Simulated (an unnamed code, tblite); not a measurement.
Cost and result up the ladder for BeEt2(NCMe)2 (C₈H₁₆BeN₂) (27 atoms). The state is a singlet with charge 0. Geometry: PBE-D4/def2-SVP.

```xyz
27

Be    0.3003   -0.3904   -0.4164
C     0.4914    0.1493   -2.1096
C    -0.0715    1.5237   -2.4823
H     0.0330   -0.6357   -2.7572
H     1.5821    0.1108   -2.3435
H     0.0732    1.8107   -3.5513
H    -1.1672    1.5884   -2.2911
H     0.3910    2.3381   -1.8789
C     0.9045   -1.9658    0.1734
C     0.6713   -2.3063    1.6480
H     1.9961   -2.0046   -0.0560
H     0.4491   -2.7533   -0.4735
H     1.0695   -3.3001    1.9640
H     1.1403   -1.5564    2.3255
H    -0.4127   -2.3123    1.9052
N    -1.4126   -0.3109   -0.0333
C    -2.5699   -0.4576    0.0389
C    -4.0058   -0.6559    0.1129
H    -4.5383    0.3110    0.0103
H    -4.2877   -1.1176    1.0807
H    -4.3360   -1.3263   -0.7061
N     0.9968    0.8534    0.6106
C     1.6927    1.6009    1.1789
C     2.5744    2.5207    1.8742
H     2.2978    2.5889    2.9456
H     2.5163    3.5331    1.4260
H     3.6220    2.1643    1.8051
```

The unnamed code on 6 threads of Intel Xeon on a shared host; xTB runs through tblite on one thread. Times are rough, summed over both states, and most runs start from the orbitals of an earlier one. PBE0-D4/def2-TZVP serves as the yardstick here, not as an exact answer. The other state is a doublet.

The xTB rows come from tblite.

Raw xTB energies of ions are shifted by several eV.

```csv
level,functions,wall time
GFN2-xTB,60,-
GFN1-xTB,76,-
PBE-D4/def2-TZVP,425,14 s
PBE0-D4/def2-TZVP (with forces),425,46 s
```

(1) Estimate what each level gives for the vertical IE (eV).

## Answers

(1) 
```json
{"level": "GFN2-xTB", "vertical IE (eV)": "10.49", "difference from PBE0-D4/def2-TZVP (eV)": "3.93"}
{"level": "GFN1-xTB", "vertical IE (eV)": "11.99", "difference from PBE0-D4/def2-TZVP (eV)": "5.42"}
{"level": "PBE-D4/def2-TZVP", "vertical IE (eV)": "6.41", "difference from PBE0-D4/def2-TZVP (eV)": "-0.15"}
{"level": "PBE0-D4/def2-TZVP (with forces)", "vertical IE (eV)": "6.57", "difference from PBE0-D4/def2-TZVP (eV)": "0.00"}
```
